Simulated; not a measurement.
Reactions of CH8AlClSi2, SMILES `C[SiH](Cl)[SiH2][AlH2]`.

Calculated with an electronic-structure code (gas phase, PBE0-D4/def2-TZVP geometries, no zero-point term in ΔE). CBS: MP2 limit from def2 TZ/QZ plus the TZ coupled-cluster correction, frozen cores. This one scheme is used for every species. Functionals use def2-TZVPP. B3LYP here is the variant with VWN-RPA as its local correlation; programs differ in this. Triplets are unrestricted, without spin–orbit coupling. For Ge outer-core shells are correlated without core-valence functions, which leaves a few kJ/mol of doubt a bond. Scalar relativity is left out up to krypton. Each species was taken in one conformer, which may not be the lowest. Close contacts that the SMILES don't draw, and that count in the energies: Al···Cl 2.52 Å in `C[SiH](Cl)[SiH2][AlH2]`; Cl···Al 2.53 Å in `[AlH2][SiH2][SiH2]Cl`; H···Al 1.82 Å in `[AlH2][SiH2][O][AlH][SiH3]`.

```json
{"reaction": "`C[SiH](Cl)[SiH2][AlH2]` + `OC=S` → `C[SiH](Cl)OC=S` + `[AlH2][SiH3]`", "CCSD/CBS(def2) (eV)": "-0.74", "PBE0-D4 (eV)": "-0.44", "HF/CBS(def2) (eV)": "-1.17", "B3LYP-D4 (eV)": "-0.69", "CCSD(T)/CBS(def2) (eV)": "-0.66"}
{"reaction": "`C[SiH](Cl)[SiH2][AlH2]` → `C[SiH]([AlH2])Cl` + `[SiH2]`", "CCSD/CBS(def2) (eV)": "2.79", "PBE0-D4 (eV)": "3.16", "HF/CBS(def2) (eV)": "2.34", "B3LYP-D4 (eV)": "2.83", "CCSD(T)/CBS(def2) (eV)": "2.90"}
{"reaction": "`C[SiH](Cl)[SiH2][AlH2]` + `[OH][GeH]([F])[SiH3]` → `[F][GeH]([AlH2])[SiH3]` + `C[SiH](Cl)[SiH2]O`", "CCSD/CBS(def2) (eV)": "-0.32", "PBE0-D4 (eV)": "-0.17", "HF/CBS(def2) (eV)": "-0.54", "B3LYP-D4 (eV)": "-0.32", "CCSD(T)/CBS(def2) (eV)": "-0.25"}
{"reaction": "`C[SiH](Cl)[SiH2][AlH2]` → `[AlH2][SiH2][SiH2]Cl` + `[CH2]` (triplet)", "CCSD/CBS(def2) (eV)": "4.91", "PBE0-D4 (eV)": "5.03", "HF/CBS(def2) (eV)": "3.43", "B3LYP-D4 (eV)": "4.96", "CCSD(T)/CBS(def2) (eV)": "5.04"}
{"reaction": "`C[SiH](Cl)[SiH2][AlH2]` + `[OH][AlH][SiH3]` → `[AlH2][SiH2][O][AlH][SiH3]` + `C[SiH2]Cl`", "CCSD/CBS(def2) (eV)": "-1.14", "PBE0-D4 (eV)": "-1.11", "HF/CBS(def2) (eV)": "-1.10", "B3LYP-D4 (eV)": "-1.07", "CCSD(T)/CBS(def2) (eV)": "-1.16"}
{"reaction": "`C[SiH](Cl)[SiH2][AlH2]` + CH₃OH → `CO[SiH2][AlH2]` + `C[SiH2]Cl`", "CCSD/CBS(def2) (eV)": "-0.52", "PBE0-D4 (eV)": "-0.22", "HF/CBS(def2) (eV)": "-1.00", "B3LYP-D4 (eV)": "-0.48", "CCSD(T)/CBS(def2) (eV)": "-0.44"}
{"reaction": "`C[SiH](Cl)[SiH2][AlH2]` + `C=N` → `C=N[SiH](C)Cl` + `[AlH2][SiH3]`", "CCSD/CBS(def2) (eV)": "-0.28", "PBE0-D4 (eV)": "-0.07", "HF/CBS(def2) (eV)": "-0.67", "B3LYP-D4 (eV)": "-0.28", "CCSD(T)/CBS(def2) (eV)": "-0.22"}
{"reaction": "`C[SiH](Cl)[SiH2][AlH2]` + `[NH2][AlH2]` → `C[SiH](Cl)[NH][AlH2]` + `[AlH2][SiH3]`", "CCSD/CBS(def2) (eV)": "-0.47", "PBE0-D4 (eV)": "-0.23", "HF/CBS(def2) (eV)": "-0.84", "B3LYP-D4 (eV)": "-0.41", "CCSD(T)/CBS(def2) (eV)": "-0.40"}
{"reaction": "`C[SiH](Cl)[SiH2][AlH2]` + `S[SiH2]Cl` → `C[SiH](Cl)S[SiH2]Cl` + `[AlH2][SiH3]`", "CCSD/CBS(def2) (eV)": "-0.44", "PBE0-D4 (eV)": "-0.29", "HF/CBS(def2) (eV)": "-0.65", "B3LYP-D4 (eV)": "-0.43", "CCSD(T)/CBS(def2) (eV)": "-0.41"}
{"reaction": "`C[SiH](Cl)[SiH2][AlH2]` + H₂S → `C[SiH](S)Cl` + `[AlH2][SiH3]`", "CCSD/CBS(def2) (eV)": "-0.36", "PBE0-D4 (eV)": "-0.20", "HF/CBS(def2) (eV)": "-0.66", "B3LYP-D4 (eV)": "-0.32", "CCSD(T)/CBS(def2) (eV)": "-0.31"}
```

Largest T1 diagnostic: 0.018, for `OC=S`.

Wall times of runs on species here (3 to 13 atoms): PBE0-D4/def2-TZVPP single point (24 runs), 0.25 to 7 s each on 2 to 4 threads, plus one NVIDIA H100 GPU for one of the runs; B3LYP-D4/def2-TZVPP single point (24 runs), 0.25 to 11 s each on 2 to 4 threads, plus one NVIDIA H100 GPU for one of the runs; PBE0-D4/def2-TZVP relaxation (24 runs), 0.6 to 75 s each on 2 to 4 threads, plus one NVIDIA H100 GPU for one of the runs; CCSD(T)/def2-TZVPP single point (24 runs), 0.3 s to 15 min each on 2 to 4 threads, plus one NVIDIA H100 GPU for one of the runs; PBE0-D4/def2-TZVP vibrational analysis (17 runs), 0.9 s to 5 min each on 2 to 4 threads. They ran on various AMD EPYC, Arm Neoverse and Intel Xeon processors (where recorded). Some hosts and some GPUs were shared, so the times are rough. The program was a development build.
